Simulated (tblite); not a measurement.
C₄H₁₀O₂Si₂.
Structure used (GFN2-xTB), in Å, numbered top down from 1:
```xyz
18
C4H10O2Si2 angstrom
C     -2.437   -0.999    0.011
O     -1.563    0.043    0.347
C     -0.272   -0.075   -0.138
C      0.499    1.028   -0.143
C      0.055    2.385    0.300
O      1.796    0.980   -0.559
Si     2.484   -0.417   -1.093
Si     0.581   -1.654   -0.737
H     -3.386   -0.765    0.493
H     -2.072   -1.966    0.376
H     -2.588   -1.065   -1.072
H      0.640    2.706    1.162
H      0.215    3.107   -0.500
H     -0.996    2.352    0.568
H      3.655   -0.605   -0.238
H      2.911   -0.134   -2.463
H     -0.117   -2.225   -1.899
H      0.588   -2.688    0.308
```

Computed values, GFN2-xTB/tblite, gas phase, harmonic and unscaled. The method is semi-empirical: single wavenumbers can be off by several per cent or more. Modes of hydrogen on silicon can be 10 to 20 % off. One conformer, not necessarily the lowest.

Harmonic wavenumbers (cm⁻¹): 50.5, 84.4, 95.7, 135.8, 187.3, 195.3, 269.1, 319.1, 334.4, 346.6, 437.3, 454.9, 473.7, 476.3, 501.4, 551.0, 584.1, 596.0, 598.9, 706.9, 784.1, 794.1, 820.9, 982.2, 1022.8, 1038.7, 1042.9, 1128.9, 1153.0, 1185.2, 1260.8, 1383.3, 1407.5, 1457.4, 1467.9, 1468.6, 1483.0, 1637.7, 2174.0, 2190.0, 2234.5, 2255.1, 2911.2, 2931.6, 2997.6, 3012.3, 3016.6, 3066.3.

A = 2019, B = 1249, C = 796.0 MHz; mass 146.022 u (most abundant isotopes); point group C1, symmetry number 1.

**Question.** What is the zero-point energy?

**Answer.** Half the sum of the wavenumbers: 27853 cm⁻¹ = 333.20 kJ/mol.

**Question.** What is S at 273.15 K and 1 bar for an ideal gas of classical rigid rotors and harmonic oscillators?

**Answer.** Translation 169.19, rotation 122.17, vibration 121.45: S = 412.8 J/(mol K).

**Question.** And Cp and H(273.15 K) − H(0)?

**Answer.** Cp = 167.56 J/(mol K), of which vibrations give 134.30 (their classical limit is 48 R = 399.1); H(273.15 K) − H(0) = 27.34 kJ/mol without the zero-point energy, 18.25 from vibrations.

**Question.** Blend soft modes into free rotors: weight 1/[1 + (100 cm⁻¹/ν̃)⁴] for the oscillator and the rest for a rotor with moment μB/(μ + B), μ = h/(8π²ν), B = 10⁻⁴⁴ kg m². What vibrational entropy results?

**Answer.** 113.60 J/(mol K) in place of 121.45, which changes −T·S at 273.15 K by +2.14 kJ/mol.

**Question.** What must be added to the electronic energy to get the Gibbs energy at 273.15 K and 1 bar?

**Answer.** ZPE + [H(273.15 K) − H(0)] − T·S = 333.20 + 27.34 − 112.76 = 247.78 kJ/mol.

Hindered rotation and anharmonicity are outside this model. Other conformers, if any are populated, would add a mixing term that is left out. The structure is chiral; the term R ln 2 for an equal mix with its mirror image is left out.

Time and hardware: the GFN2-xTB harmonic vibrations run behind this (18 atoms in its input) needed 1.4 s (wall time) on one thread of Arm Neoverse N1. The host was shared, so the time is rough.
